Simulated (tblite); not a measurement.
Species: C₅H₉O₂ (doublet state).
SMILES with atom numbers: `[CH3:1][O:2][CH2:3]/[CH:4]=[CH:5]/[CH2:6][O:7]` (hydrogens: H8, H9, H10 on C1; H11, H12 on C3; H13 on C4; H14 on C5; H15, H16 on C6)

Cartesian coordinates in Å at the GFN2-xTB level; atoms count from 1:
```xyz
16
C5H9O2 angstrom
C      2.259    0.522    0.432
O      1.594   -0.514    1.114
C      0.826   -1.339    0.272
C     -0.498   -0.767   -0.130
C     -1.080    0.285    0.442
C     -2.415    0.807    0.010
O     -3.018    0.263   -1.014
H      2.773    1.110    1.190
H      1.560    1.163   -0.117
H      2.994    0.118   -0.275
H      1.398   -1.611   -0.629
H      0.649   -2.261    0.841
H     -1.012   -1.276   -0.934
H     -0.608    0.804    1.265
H     -2.342    1.921   -0.120
H     -3.089    0.784    0.910
```

Structure optimised with GFN2-xTB, isolated species. This method treats the open shell by occupation alone, without spin polarisation.

Take the most abundant isotopes and a rigid rotor. The values belong to one conformer with, in the numbering `[CH3:1][O:2][CH2:3]/[CH:4]=[CH:5]/[CH2:6][O:7]`, C1–O2–C3–C4 -79°, O2–C3–C4–C5 -14°, C4–C5–C6–O7 -4°.

(1) Give the principal moments of inertia and the rotational constants in cm⁻¹.

(2) What kind of rotor is it?

(3) Is it planar, by Δ = Ic − Ia − Ib?

(4) Give the other two planar moments, Paa and Pbb, and the rms extents of the mass along the axes.

(5) List the rotational levels J(Ka,Kc) to J = 5 (cm⁻¹).

(6) Estimate the classical rotational partition function at 10 K, 25 K and 298.15 K.

## Answers

(1) Ia = 74.94, Ib = 424.33, Ic = 458.30 u·Å²; 505379 MHz·u·Å²/I gives 6744, 1191 and 1103 MHz, that is A = 0.22495, B = 0.03973, C = 0.03678 cm⁻¹.

(2) A near-prolate asymmetric top. Ray's parameter κ = (2B − A − C)/(A − C) = -0.969; −1 is the prolate and +1 the oblate limit.

(3) Not planar: Δ = Ic − Ia − Ib = -40.97 u·Å². For a rigid frame Δ = −2 Σ m c², so Σ m c² = 20.49 u·Å² lies off the ab plane: 7.42 from hydrogen and 13.07 from heavier atoms. The atom farthest from that plane is 1.35 Å away.

(4) Paa = Σ m a² = (Ib + Ic − Ia)/2 = 403.84 and Pbb = Σ m b² = (Ia + Ic − Ib)/2 = 54.46 u·Å². With the mass M = 101.06 u, the rms extents √(P/M) along a, b and c are 2.00, 0.73, 0.45 Å.

(5) Above 0(0,0):
J = 1: 1(0,1) 0.0765, 1(1,1) 0.2617, 1(1,0) 0.2647
J = 2: 2(0,2) 0.2295, 2(1,2) 0.4118, 2(1,1) 0.4206, 2(2,1) 0.9763, 2(2,0) 0.9763
J = 3: 3(0,3) 0.4589, 3(1,3) 0.6369, 3(1,2) 0.6546, 3(2,2) 1.2058, 3(2,1) 1.2060, 3(3,1) 2.1393, 3(3,0) 2.1393
J = 4: 4(0,4) 0.7646, 4(1,4) 0.9370, 4(1,3) 0.9664, 4(2,3) 1.5118, 4(2,2) 1.5124, 4(3,2) 2.4454, 4(3,1) 2.4454, 4(4,1) 3.7522, 4(4,0) 3.7522
J = 5: 5(0,5) 1.1464, 5(1,5) 1.3120, 5(1,4) 1.3562, 5(2,4) 1.8943, 5(2,3) 1.8955, 5(3,3) 2.8281, 5(3,2) 2.8281, 5(4,2) 4.1348, 5(4,1) 4.1348, 5(5,1) 5.8150, 5(5,0) 5.8150
The levels of one J sum to (2J + 1)J(J + 1)(A + B + C)/3.

(6) Point group C1, symmetry number σ = 1; q = (√π/σ)·√((kT/h)³/(ABC)), k/h = 20836.6 MHz/K: 1790 at 10 K, 7080 at 25 K, 292000 at 298.15 K.

For this open shell read J as N, the rotation without spin; fine and hyperfine splittings come on top. Its GFN2-xTB frequencies are all real (lowest 58 cm⁻¹). No vibrational averaging or centrifugal distortion is included, and the geometry carries the error of its method.

The numbers are calculated, not measured.

Wall times with 16 atoms in the input: GFN2-xTB harmonic vibrations run, 0.43 s; GFN2-xTB geometry optimisation, 0.47 s. They ran on one thread of Arm Neoverse V1. Each time covers all that its run computed. The hosts were shared with other jobs.
